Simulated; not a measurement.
Input (HSE06/def2-TZVPD):

Input:
```yaml
crystal:
  periodic: [false, false, false]
  atoms:
    - {symbol: Sc, position_ang: [-0.00000000, -0.00000000, -0.45833916]}
    - {symbol: O, position_ang: [0.00000000, 0.00000000, 1.20314028]}
basis:
  gaussian:
    orbitals: def2-TZVPD
hamiltonian:
  xc: {name: HSE06}
magnetization: {spin_polarized: true, initial_magnetization: 1}
output: {forces: true}
```

End of the output:

```
WARN dft: RAYON_NUM_THREADS=1 ignored (pool sized by the plan → 1); use --threads N
Functional definition: HSE06
integrals: 0.03 GiB planned
744 factors; their error is unknown
integrals: 0.06 GiB planned
54 factors; integrals over basis functions are off by at most 1.1e-4 eV
mean field: 0.32 GiB planned
mean field evaluation 1: about -22727.5005 eV, gradient 5.7e1 eV
mean field evaluation 2: about -22510.9069 eV, gradient 1.6e2 eV
mean field evaluation 4: about -22739.0668 eV, gradient 1.5e1 eV
mean field evaluation 8: about -22739.9905 eV, gradient 8.5e-2 eV
mean field evaluation 16: about -22740.0497 eV, gradient 7.0e-5 eV
mean field -22740.04971903 eV, -835.6814134151 hartree, gradient 1.4e-5 eV, S^2 0.751876; 1 other end points of the search recorded, 0 dependent functions left out
the calculation of the forces begins
reference -22740.04975993 eV, -835.6814149182 hartree; 15, 14 occupied and 73, 74 virtual orbitals, 744 factors
Total energy: -22740.04975993 eV, -835.6814149182 hartree
Atom 0 at    -0.000000    -0.000000    -0.458339 Å, force     0.000000     0.000000     0.580600 eV/Å
Atom 1 at     0.000000     0.000000     1.203140 Å, force    -0.000000    -0.000000    -0.580600 eV/Å
Dipole moment:    -0.000000    -0.000000    -0.789442 e Å
```
